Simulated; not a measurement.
Species: the niobium ion Nb3+. Configuration: [Ar] 3d10 4s1.5 4p6 4d2 5p0.5 (fractional occupations, a model configuration). All-electron calculation, Dirac Kohn-Sham, BLYP, spin-unpolarised, spherical densities, finite nucleus; open shells are shared between the two j in proportion to 2j + 1; Fermi nuclear charge, rms radius 4.324 fm. Program: a radial shooting solver on a logarithmic mesh with Libxc functionals.

Unscreened Slater integrals over Kohn-Sham orbitals (eV). Large and small components are both included.

integral,value
"F0(5p3/2,5p3/2)",7.6696
"F2(5p3/2,5p3/2)",4.1728
"F0(5p3/2,5p1/2)",7.7317
"G2(5p3/2,5p1/2)",4.2007
"F0(5p3/2,4d5/2)",9.2680
"F2(5p3/2,4d5/2)",3.2192
"G1(5p3/2,4d5/2)",1.4163
"G3(5p3/2,4d5/2)",1.2280
"F0(5p3/2,4d3/2)",9.2786
"F2(5p3/2,4d3/2)",3.2020
"G1(5p3/2,4d3/2)",1.3891
"G3(5p3/2,4d3/2)",1.2103
"F0(5p1/2,5p1/2)",7.7962
"F0(5p1/2,4d5/2)",9.3951
"G3(5p1/2,4d5/2)",1.3010
"F0(5p1/2,4d3/2)",9.4061
"G1(5p1/2,4d3/2)",1.4968
"F0(4d5/2,4d5/2)",14.724
"F2(4d5/2,4d5/2)",7.4776
"F4(4d5/2,4d5/2)",4.9138
"F0(4d5/2,4d3/2)",14.774
"F2(4d5/2,4d3/2)",7.5016
"G2(4d5/2,4d3/2)",7.4994
"G4(4d5/2,4d3/2)",4.9281
"F0(4d3/2,4d3/2)",14.825
"F2(4d3/2,4d3/2)",7.5265

Timing: the calculation behind this needed 0.12 s (wall time) on one thread (processor not recorded).
